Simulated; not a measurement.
Gas-phase electronic energies from the program, PBE0-D4/def2-TZVP geometries. CCSD(T)/CBS adds triple-zeta CCSD(T) − MP2 to the extrapolated MP2 energy (def2 sets, frozen cores). DFT in def2-TZVPP. B3LYP here is the variant with VWN-RPA as its local correlation; programs differ in this. For Ge outer-core shells are correlated without core-valence functions, which leaves a few kJ/mol of doubt a bond. Scalar relativity is left out up to krypton. Each species was taken in one conformer, which may not be the lowest.

Reaction (redistribution): `N[BH][GeH]([OH])[F]` + `CN[SiH3]` → `CNBN` + `[OH][GeH]([F])[SiH3]`

```json
{"level": "B3LYP-D4", "ΔE (kcal/mol)": "-14.8"}
{"level": "PBE0", "ΔE (kcal/mol)": "-16.2"}
```

Question: What does CCSD(T)/CBS give? (An estimate is asked.)

Answer: Computed: -13.3 kcal/mol. The listed levels differ from it by -1.5, -2.9 kcal/mol.

Largest T1 diagnostic among the species: 0.013.

In def2-TZVPP, CCSD(T) changes the Hartree–Fock value by +1.6 kcal/mol (the triples alone add +0.2 kcal/mol) and MP2 changes it by +2.1 kcal/mol.

CCSD(T)/CBS has its own doubt, a few kJ/mol and more with outer-core shells, so smaller differences from it don't rank the levels.

Wall-clock times of runs on species here (9 to 11 atoms): PBE0-D4/def2-TZVPP single point (4 runs), 2.7 to 5.5 s each; PBE0-D4/def2-TZVP vibrational analysis (3 runs), 94 s to 2.8 min each. They ran on 2 to 4 threads of Arm Neoverse V1 (where recorded). Some hosts were shared, so the times are rough. The program was a development build.
